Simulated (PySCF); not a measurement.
PySCF input for H2O2Zn, SMILES [OH][Zn][OH], ωB97X/def2-TZVPD. Geometry: PBE0-D3(BJ)/def2-TZVP. The isomer is the one that the SMILES or the coordinates give; other isomers of the formula were not compared. The values are those of a single conformer.

```python
import numpy as np
from pyscf import gto, scf, dft, lo
from pyscf.data import radii
from pyscf.prop.polarizability import rks as pol

mol = gto.M(
    atom='''
    Zn   -0.00000000    0.00000000    0.00612753
    O     1.76202392    0.07966826   -0.07736055
    H     2.22199574   -0.50541007    0.52697137
    O    -1.76202391   -0.07966826   -0.07736055
    H    -2.22199573    0.50541004    0.52697139
    ''',
    basis='def2-TZVPD',
    charge=0,
    spin=0,
    symmetry=True,
    max_memory=1600,
    verbose=4,
)
mf = dft.RKS(mol, xc='wb97x').density_fit(auxbasis='def2-universal-jkfit')
mf.grids.level = 3
mf.conv_tol = 1e-10
mf.max_cycle = 100
mf.kernel()
mf.analyze()

# [left out here: the lines that compute and print the populations, bond orders and multipoles]
```

Log of the run:

```
PySCF version 2.14.0

[INPUT] verbose = 4
[INPUT] num. atoms = 5
[INPUT] num. electrons = 48
[INPUT] charge = 0
[INPUT] spin (= nelec alpha-beta = 2S) = 0
[INPUT] symmetry True subgroup None
[INPUT] Mole.unit = angstrom
[INPUT] Symbol           X                Y                Z      unit          X                Y                Z       unit  Magmom
[INPUT]  1 Zn     0.000000000000   0.000000000000   0.006127530000 AA    0.000000000000   0.000000000000   0.011579353520 Bohr   0.0
[INPUT]  2 O      1.762023920000   0.079668260000  -0.077360550000 AA    3.329742633733   0.150551192221  -0.146190252346 Bohr   0.0
[INPUT]  3 H      2.221995740000  -0.505410070000   0.526971370000 AA    4.198963398550  -0.955086612897   0.995831564787 Bohr   0.0
[INPUT]  4 O     -1.762023910000  -0.079668260000  -0.077360550000 AA   -3.329742614835  -0.150551192221  -0.146190252346 Bohr   0.0
[INPUT]  5 H     -2.221995730000   0.505410040000   0.526971390000 AA   -4.198963379653   0.955086556205   0.995831602581 Bohr   0.0

nuclear repulsion = 178.067931617864
point group symmetry = C2
symmetry origin: [ 3.54323654e-09 -1.18107883e-09 -5.51170119e-09]
symmetry axis x: [ 1.00000000e+00  1.64429035e-09 -7.70130030e-10]
symmetry axis y: [ 1.64429024e-09 -1.00000000e+00 -1.43069352e-07]
symmetry axis z: [ 7.70130265e-10 -1.43069352e-07  1.00000000e+00]
num. orbitals of irrep A = 76
num. orbitals of irrep B = 73
number of shells = 55
number of NR pGTOs = 230
number of NR cGTOs = 149
basis = def2-TZVPD
ecp = {}


[settings echo left out]
init E= -1930.75712420394
HOMO (A) = -0.427271640610101  LUMO (A) = -0.0990431591752952  gap/eV = 8.93155
cycle= 1 E= -1930.90588906858  delta_E= -0.149  |g|= 1.33  |ddm|= 1.94
HOMO (B) = -0.25175380113148  LUMO (A) = 0.0310299233964433  gap/eV = 7.69494
cycle= 2 E= -1930.67625137814  delta_E= 0.23  |g|= 2.09  |ddm|= 1.91
HOMO (B) = -0.394985257311614  LUMO (A) = 0.0205492743469602  gap/eV = 11.30727
cycle= 3 E= -1931.15436478248  delta_E= -0.478  |g|= 0.146  |ddm|= 1.01
HOMO (B) = -0.41319220725742  LUMO (A) = 0.0199599136537763  gap/eV = 11.78667
cycle= 4 E= -1931.15636080961  delta_E= -0.002  |g|= 0.0766  |ddm|= 0.0816
HOMO (A) = -0.405550294009096  LUMO (A) = 0.0240352856484731  gap/eV = 11.68962
cycle= 5 E= -1931.1570209444  delta_E= -0.00066  |g|= 0.0112  |ddm|= 0.0423
HOMO (A) = -0.407051815841586  LUMO (A) = 0.0236740842878909  gap/eV = 11.72065
cycle= 6 E= -1931.15707614591  delta_E= -5.52e-05  |g|= 0.00234  |ddm|= 0.0206
HOMO (A) = -0.407001849101845  LUMO (A) = 0.023655469903526  gap/eV = 11.71878
cycle= 7 E= -1931.15708100251  delta_E= -4.86e-06  |g|= 0.001  |ddm|= 0.00657
HOMO (A) = -0.406918431521276  LUMO (A) = 0.0236330445077103  gap/eV = 11.71590
cycle= 8 E= -1931.1570814621  delta_E= -4.6e-07  |g|= 0.000155  |ddm|= 0.00209
HOMO (A) = -0.406918416099162  LUMO (A) = 0.0236274863735509  gap/eV = 11.71575
cycle= 9 E= -1931.15708148233  delta_E= -2.02e-08  |g|= 4.2e-05  |ddm|= 0.00041
HOMO (A) = -0.406924396652868  LUMO (A) = 0.0236249402674208  gap/eV = 11.71584
cycle= 10 E= -1931.15708148345  delta_E= -1.12e-09  |g|= 8.49e-06  |ddm|= 0.000103
HOMO (A) = -0.406923827737606  LUMO (A) = 0.0236245711723629  gap/eV = 11.71582
cycle= 11 E= -1931.15708148353  delta_E= -8.37e-11  |g|= 2.31e-06  |ddm|= 2.51e-05
HOMO (A) = -0.406924042111726  LUMO (A) = 0.0236246195187986  gap/eV = 11.71583
Extra cycle  E= -1931.15708148354  delta_E= -6.82e-12  |g|= 2.27e-06  |ddm|= 4.82e-06
converged SCF energy = -1931.15708148354
**** SCF Summaries ****
Total Energy =                       -1931.157081483537468
Nuclear Repulsion Energy =             178.067931617863678
One-electron Energy =                -3046.092695391872894
Two-electron Energy =                  936.867682290471748
Two-electron Coulomb Energy =         1026.003666047349043
DFT Exchange-Correlation Energy =      -89.135983756877337
HOMO-LUMO gap [eV] =                    11.715825832022565
Wave-function symmetry = A
occupancy for each irrep:      A    B
                              13   11
**** MO energy ****
MO #1 (A #1), energy= -347.12367676672 occ= 2
MO #2 (A #2), energy= -42.2743521402936 occ= 2
MO #3 (A #3), energy= -37.2551196630282 occ= 2
MO #4 (B #1), energy= -37.2550837914628 occ= 2
MO #5 (B #2), energy= -37.2506444587155 occ= 2
MO #6 (B #3), energy= -19.18055887381 occ= 2
MO #7 (A #4), energy= -19.180549720608 occ= 2
MO #8 (A #5), energy= -4.96203945812245 occ= 2
MO #9 (A #6), energy= -3.35802710664485 occ= 2
MO #10 (B #4), energy= -3.35794829471195 occ= 2
MO #11 (B #5), energy= -3.35065906823745 occ= 2
MO #12 (A #7), energy= -1.09189953807046 occ= 2
MO #13 (B #6), energy= -1.08093259634057 occ= 2
MO #14 (A #8), energy= -0.674072523442462 occ= 2
MO #15 (B #7), energy= -0.651110156158809 occ= 2
MO #16 (A #9), energy= -0.64456937778405 occ= 2
MO #17 (B #8), energy= -0.641443290651715 occ= 2
MO #18 (A #10), energy= -0.641435256759301 occ= 2
MO #19 (B #9), energy= -0.560082062983653 occ= 2
[...]
MO #118 (B #58), energy= 5.25365927306247 occ= 0
MO #119 (A #61), energy= 5.25788822908727 occ= 0
MO #120 (B #59), energy= 5.34667024672467 occ= 0
MO #121 (A #62), energy= 5.39883400629137 occ= 0
MO #122 (B #60), energy= 5.39987405376736 occ= 0
MO #123 (A #63), energy= 5.45803418147273 occ= 0
MO #124 (B #61), energy= 5.55349414243454 occ= 0
MO #125 (A #64), energy= 5.55601187918437 occ= 0
MO #126 (A #65), energy= 5.56143345212357 occ= 0
MO #127 (B #62), energy= 5.6152847731736 occ= 0
MO #128 (A #66), energy= 5.74003884071097 occ= 0
MO #129 (B #63), energy= 6.3345964730207 occ= 0
MO #130 (A #67), energy= 6.35860908629027 occ= 0
MO #131 (B #64), energy= 6.4418606290874 occ= 0
MO #132 (B #65), energy= 6.45789624684364 occ= 0
MO #133 (A #68), energy= 6.45791205481309 occ= 0
MO #134 (B #66), energy= 6.57056853003953 occ= 0
MO #135 (A #69), energy= 6.57871475168706 occ= 0
MO #136 (A #70), energy= 6.58300287351235 occ= 0
MO #137 (B #67), energy= 6.58300850074258 occ= 0
MO #138 (A #71), energy= 6.58950508276874 occ= 0
MO #139 (B #68), energy= 6.59009362660108 occ= 0
MO #140 (A #72), energy= 6.63433065491267 occ= 0
MO #141 (B #69), energy= 6.64397859380982 occ= 0
MO #142 (A #73), energy= 6.70040286420736 occ= 0
MO #143 (B #70), energy= 6.70755511391735 occ= 0
MO #144 (B #71), energy= 7.05194738892605 occ= 0
MO #145 (A #74), energy= 7.05310488919712 occ= 0
MO #146 (A #75), energy= 7.17302363493443 occ= 0
MO #147 (B #72), energy= 7.20677916794385 occ= 0
MO #148 (A #76), energy= 43.6890924421546 occ= 0
MO #149 (B #73), energy= 43.8025041736538 occ= 0
 ** Mulliken pop on meta-lowdin orthogonal AOs  **
 ** Mulliken pop  **
pop of  0 Zn 1s           1.99998
pop of  0 Zn 2s           1.99974
pop of  0 Zn 3s           1.99927
pop of  0 Zn 4s           0.63354
pop of  0 Zn 5s           0.00755
pop of  0 Zn 6s           0.00085
pop of  0 Zn 2px          1.99997
pop of  0 Zn 2py          1.99997
pop of  0 Zn 2pz          1.99997
pop of  0 Zn 3px          1.99995
pop of  0 Zn 3py          1.99992
pop of  0 Zn 3pz          1.99992
pop of  0 Zn 4px          0.01349
pop of  0 Zn 4py          0.01665
pop of  0 Zn 4pz          0.01658
pop of  0 Zn 5px          0.00886
pop of  0 Zn 5py          0.00321
pop of  0 Zn 5pz          0.00318
pop of  0 Zn 6px          0.00073
pop of  0 Zn 6py          0.00041
pop of  0 Zn 6pz          0.00038
pop of  0 Zn 7px          0.00012
pop of  0 Zn 7py          0.00014
pop of  0 Zn 7pz          0.00015
pop of  0 Zn 3dxy         1.99767
pop of  0 Zn 3dyz         1.99850
pop of  0 Zn 3dz^2        1.97524
pop of  0 Zn 3dxz         1.99778
pop of  0 Zn 3dx2-y2      1.92874
pop of  0 Zn 4dxy         0.00269
pop of  0 Zn 4dyz         0.00022
pop of  0 Zn 4dz^2        0.00044
pop of  0 Zn 4dxz         0.00265
pop of  0 Zn 4dx2-y2      0.00089
pop of  0 Zn 5dxy         0.00254
pop of  0 Zn 5dyz         0.00102
pop of  0 Zn 5dz^2        0.00095
pop of  0 Zn 5dxz         0.00247
pop of  0 Zn 5dx2-y2      0.00079
pop of  0 Zn 6dxy         0.00134
pop of  0 Zn 6dyz         0.00006
pop of  0 Zn 6dz^2        0.00025
pop of  0 Zn 6dxz         0.00112
pop of  0 Zn 6dx2-y2      0.00063
pop of  0 Zn 4f-3         0.00001
pop of  0 Zn 4f-2         0.00000
pop of  0 Zn 4f-1         0.00000
pop of  0 Zn 4f+0         0.00000
pop of  0 Zn 4f+1         0.00001
pop of  0 Zn 4f+2         0.00001
pop of  0 Zn 4f+3         0.00001
pop of  1 O 1s            1.99996
pop of  1 O 2s            1.73418
pop of  1 O 3s            0.00577
pop of  1 O 4s            0.00069
pop of  1 O 5s            0.00072
pop of  1 O 6s            0.00046
pop of  1 O 2px           1.65614
pop of  1 O 2py           1.78744
pop of  1 O 2pz           1.77568
pop of  1 O 3px           0.00557
pop of  1 O 3py           0.01031
pop of  1 O 3pz           0.01028
pop of  1 O 4px           0.00307
pop of  1 O 4py           0.00030
pop of  1 O 4pz           0.00031
pop of  1 O 5px           0.00200
pop of  1 O 5py           0.00055
pop of  1 O 5pz           0.00053
pop of  1 O 3dxy          0.00268
pop of  1 O 3dyz          0.00382
pop of  1 O 3dz^2         0.00233
pop of  1 O 3dxz          0.00274
pop of  1 O 3dx2-y2       0.00265
pop of  1 O 4dxy          0.00159
pop of  1 O 4dyz          0.00052
pop of  1 O 4dz^2         0.00056
pop of  1 O 4dxz          0.00154
pop of  1 O 4dx2-y2       0.00055
pop of  1 O 5dxy          0.00151
pop of  1 O 5dyz          0.00017
pop of  1 O 5dz^2         0.00019
pop of  1 O 5dxz          0.00149
pop of  1 O 5dx2-y2       0.00034
pop of  1 O 4f-3          0.00006
pop of  1 O 4f-2          0.00027
pop of  1 O 4f-1          0.00013
pop of  1 O 4f+0          0.00009
pop of  1 O 4f+1          0.00010
pop of  1 O 4f+2          0.00009
pop of  1 O 4f+3          0.00014
pop of  2 H 1s            0.64392
pop of  2 H 2s            0.00886
pop of  2 H 3s            0.00584
pop of  2 H 2px           0.00300
pop of  2 H 2py           0.00377
pop of  2 H 2pz           0.00368
pop of  2 H 3px           0.00091
pop of  2 H 3py           0.00111
pop of  2 H 3pz           0.00111
pop of  3 O 1s            1.99996
pop of  3 O 2s            1.73418
pop of  3 O 3s            0.00577
pop of  3 O 4s            0.00069
pop of  3 O 5s            0.00072
pop of  3 O 6s            0.00046
pop of  3 O 2px           1.65614
pop of  3 O 2py           1.78744
pop of  3 O 2pz           1.77568
pop of  3 O 3px           0.00557
pop of  3 O 3py           0.01031
pop of  3 O 3pz           0.01028
pop of  3 O 4px           0.00307
pop of  3 O 4py           0.00030
pop of  3 O 4pz           0.00031
pop of  3 O 5px           0.00200
pop of  3 O 5py           0.00055
pop of  3 O 5pz           0.00053
pop of  3 O 3dxy          0.00268
pop of  3 O 3dyz          0.00382
pop of  3 O 3dz^2         0.00233
pop of  3 O 3dxz          0.00274
pop of  3 O 3dx2-y2       0.00265
pop of  3 O 4dxy          0.00159
pop of  3 O 4dyz          0.00052
pop of  3 O 4dz^2         0.00056
pop of  3 O 4dxz          0.00154
pop of  3 O 4dx2-y2       0.00055
pop of  3 O 5dxy          0.00151
pop of  3 O 5dyz          0.00017
pop of  3 O 5dz^2         0.00019
pop of  3 O 5dxz          0.00149
pop of  3 O 5dx2-y2       0.00034
pop of  3 O 4f-3          0.00006
pop of  3 O 4f-2          0.00027
pop of  3 O 4f-1          0.00013
pop of  3 O 4f+0          0.00009
pop of  3 O 4f+1          0.00010
pop of  3 O 4f+2          0.00009
pop of  3 O 4f+3          0.00014
pop of  4 H 1s            0.64392
pop of  4 H 2s            0.00886
pop of  4 H 3s            0.00584
pop of  4 H 2px           0.00300
pop of  4 H 2py           0.00377
pop of  4 H 2pz           0.00368
pop of  4 H 3px           0.00091
pop of  4 H 3py           0.00111
pop of  4 H 3pz           0.00111
 [note: PySCF takes these on meta-Lowdin orbitals]
 ** Mulliken atomic charges  **
charge of    0Zn =      1.37939
charge of    1O =     -1.01750
charge of    2H =      0.32781
charge of    3O =     -1.01750
charge of    4H =      0.32781
Dipole moment(X, Y, Z, Debye):  0.00000, -0.00000,  1.90389
Mulliken charges [ 0.516  -0.5469  0.2889 -0.5469  0.2889] spin [0. 0. 0. 0. 0.]
lowdin charges [ 0.9056 -0.416  -0.0368 -0.416  -0.0368] spin [0. 0. 0. 0. 0.]
meta_lowdin charges [ 1.3794 -1.0175  0.3278 -1.0175  0.3278] spin [0. 0. 0. 0. 0.]
IAO charges [ 1.4492 -1.0803  0.3557 -1.0803  0.3557] spin [0. 0. 0. 0. 0.]
bond order Zn1-O2: Mayer 0.961, Wiberg (Lowdin) 1.224
bond order Zn1-H3: Mayer 0.021, Wiberg (Lowdin) 0.132
bond order O2-H3: Mayer 0.976, Wiberg (Lowdin) 1.428
bond order Zn1-O4: Mayer 0.961, Wiberg (Lowdin) 1.224
bond order O2-O4: Mayer 0.107, Wiberg (Lowdin) 0.166
bond order Zn1-H5: Mayer 0.021, Wiberg (Lowdin) 0.132
bond order O4-H5: Mayer 0.976, Wiberg (Lowdin) 1.428
dipole / D [ 0.     -0.      1.9039] traceless quadrupole (Buckingham) / D A [[-6.7876 -7.4582 -0.    ]
 [-7.4582  3.2986 -0.    ]
 [-0.     -0.      3.489 ]]
ESP charges [ 0.8427 -0.7323  0.311  -0.7323  0.311 ]
Isotropic polarizability 31.8213526958
Polarizability anisotropy 13.1306307004
```

The calculation finished and met its thresholds.

Cost: roughly 27 core-seconds.
